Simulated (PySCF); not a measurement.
# Levels of Fr⁵⁰⁺ from EOM-EA-GCCSD

Reference: closed-shell Fr⁵¹⁺, [Kr]; one electron is added. Calculated with PySCF 2.14, two-component X2C-1e with screened spin-orbit coupling, an even-tempered Gaussian basis (18 s from 3.3 bohr⁻², ratio 2.6; 16 p from 4.3 bohr⁻², ratio 2.6; 11 d from 4.3 bohr⁻², ratio 2.6; 5 f from 4.4 bohr⁻², ratio 2.8); frozen [Ar] 3d10; the 114 highest virtual spinors dropped; of the others 74 kept and the rest restored at second order. No Breit or QED terms. Binding energies in eV.

| level | Koopmans | second order | EOM-CCSD |
| --- | --- | --- | --- |
| 4d3/2 | 2774.8 | 2776.6 | 2776.4 |
| 4d5/2 | 2728.3 | 2729.9 | 2729.8 |

For comparison, the ionisation energy of Fr⁵⁰⁺ is 2774 ± 4 eV (theoretical estimate listed by NIST; NIST Atomic Spectra Database, ionization energies).
